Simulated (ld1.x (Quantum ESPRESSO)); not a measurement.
## PBE TM dataset for Pr (Z = 59), scalar-relativistic all-electron reference.

```
Element                 : Pr (Z = 59)
Generator               : ld1.x (Quantum ESPRESSO) 7.5
Type                    : norm-conserving Troullier–Martins (Kleinman–Bylander form)
Functional              : PBE
Relativity              : scalar-relativistic
Frozen core             : [Kr] 4d10
Valence charge          : 13
Reference configuration : 4f3 5s2 5p6 5d0 6s1.5 6p0.5
Partial waves           : 5s (bound): rc 2.50 bohr; 5p (bound): rc 2.35 bohr; 4f (bound): rc 1.45 bohr; 5d (bound, empty): rc 2.20 bohr
Local potential         : the d channel
Core correction         : Bessel-smoothed model core inside 1.06 bohr
```

Occupied shells without a wave of their own: 6p, 6s. They enter only through the test configuration that unscreens the potential, and ld1.x also counts them in the model core charge.

Problem. Does the generator finish with these settings?

Solution. Yes, a potential is produced.

Problem. Estimate the cutoffs (Ry, on a coarse ladder) from which the occupation-weighted sum of valence levels, in a spherical-Bessel basis at the reference potential, stays within 10 and 1 mRy of its value at 400 Ry.

Solution. 160 Ry and 200 Ry.

Problem. Does the potential have ghost states?

Solution. No extra level below or beside the all-electron valence levels (s, p, f, d tested).

Problem. Which valence shell sets the plane-wave cutoff?

Solution. 4f: its level needs 180 Ry to come within 1 mRy, against 25 Ry for 5s.

Problem. Tests: 4f3 5s2 5p6 5d0 6s2 6p0; 4f3 5s2 5p6 5d0 6s1 6p0; 4f3 5s2 5p6 5d0 6s0 6p0; 4f3 5s2 5p5 5d0 6s2 6p0; 4f3 5s2 5p6 5d0 6s1.5 6p0; 4f3 5s1 5p6 5d0 6s2 6p0; 4f2 5s2 5p6 5d0 6s2 6p0. Which has the largest error in its energy relative to the reference configuration, and how large is it?

Solution. 4f3 5s1 5p6 5d0 6s2 6p0, with -799 meV (all-electron minus pseudo) on +43.03 eV.

ld1.x takes every shell without a wave as core, so the model core holds the 6p, 6s electrons as well and exchange and correlation see them twice. This cancels in the reference configuration, but the file is broken for other ones, and its errors say nothing about a proper core correction.

Timing: the run behind this took 3.3 s (wall time) on one thread (processor not recorded).
